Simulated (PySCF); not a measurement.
An unknown is described by computed data only.

Elements present: C, H, O, S and Si. Monoisotopic mass: 149.9991 u.

* Dipole: 2.11 D [CAM-B3LYP/def2-SVPD]
* Rotational structure: rotational constants A, B, C: 2.161, 1.270, 0.862 GHz [GFN2-xTB]
* Triplet: lowest triplet excitation (Tamm–Dancoff): 5.39 eV [TDA CAM-B3LYP/def2-SVPD]
* 1H NMR: chemical shifts (computed TMS as zero) by class: 5.48 (1 H), 5.16 (1 H), 5.15 (1 H), 5.11 (1 H), 5.02 (1 H), 0.41 (3 H), 0.29 (1 H), -0.49 (1 H) ppm [GIAO PBE0/pcSseg-1]
* UV, first state: lowest singlet excitation: 5.76 eV (215 nm, f = 0.005) [TDDFT CAM-B3LYP/def2-SVPD]
* 13C NMR: chemical shifts (computed TMS as zero) by class: 68.4 (1 C), 0.2 (1 C), -0.4 (1 C) ppm [GIAO PBE0/pcSseg-1]

Gas-phase values; electronic properties from PySCF, density fitting. Levels stand in brackets. One conformer (not necessarily the lowest) at the GFN2-xTB geometry, without solvent, vibrations or thermal averaging. Each NMR value is the plain mean over a class of atoms that symmetry, rotation or inversion makes alike.

Problem. Which formula fits the mass and the elements?

Solution. C3H10OSSi2 (calculated 149.9991). No other formula that holds each of these elements comes within 0.0003 u with a fitting electron parity and a possible valence count.

Problem. What is the compound? Reason from the data.

Solution. Numbering: `[CH3:1][Si@@H:2]1[CH2:3][SiH2:4][O:5][CH2:6][S:7]1`. Its formula, C3H10OSSi2, gives 1 degree of unsaturation: 1 ring and 0 π bonds in the structure found. 3 carbons fall into 3 classes; from least to most shielded: ring sp3 carbon bound to oxygen [C6] (68.4 ppm), ring sp3 carbon bound to silicon [C3] (0.2 ppm), Si-methyl carbon [C1] (-0.4 ppm). Hydrogen classes from least to most shielded: 1 H on an SiH silicon, Si2 (5.48 ppm), 1 H on an sp3 carbon bound to oxygen, C6 (5.16 ppm), 1 H on an oxygen-bound silicon, Si4 (5.15 ppm), 1 H on an sp3 carbon bound to oxygen, C6 (5.11 ppm), 1 H on an oxygen-bound silicon, Si4 (5.02 ppm), 3 H on an Si-methyl carbon, C1 (0.41 ppm), 1 H on an sp3 carbon bound to silicon, C3 (0.29 ppm), 1 H on an sp3 carbon bound to silicon, C3 (-0.49 ppm). The optimised geometry has point group C1 and is an asymmetric top. Structure: `C[Si@@H]1C[SiH2]OCS1`. Computed isomers that give other values at the same levels: `[SiH3]C[Si@H]1COCS1` (13C chemical shifts (computed TMS as zero) by class: 80.0 (1 C), 63.8 (1 C), -8.2 (1 C) ppm); `S[SiH2]O[SiH2]C1CC1` (13C chemical shifts (computed TMS as zero) by class: 2.6 (2 C), -1.2 (1 C) ppm); `[SiH3]S[SiH2][C@@H]1CCO1` (13C chemical shifts (computed TMS as zero) by class: 79.4 (1 C), 71.2 (1 C), 24.2 (1 C) ppm). The assignments are read from this structure; whether some other isomer fits the data as well wasn't checked. The mirror image fits equally.

Wall time of the runs with 17 atoms in the input: PBE0/pcSseg-1 NMR shielding (4 runs), 48 to 88 s each; TDDFT CAM-B3LYP/def2-SVPD, 2 min. They ran on one thread of various Arm Neoverse and Intel Xeon processors (where recorded). This isn't a like-for-like benchmark. Some hosts were shared with other jobs, which can slow a run.
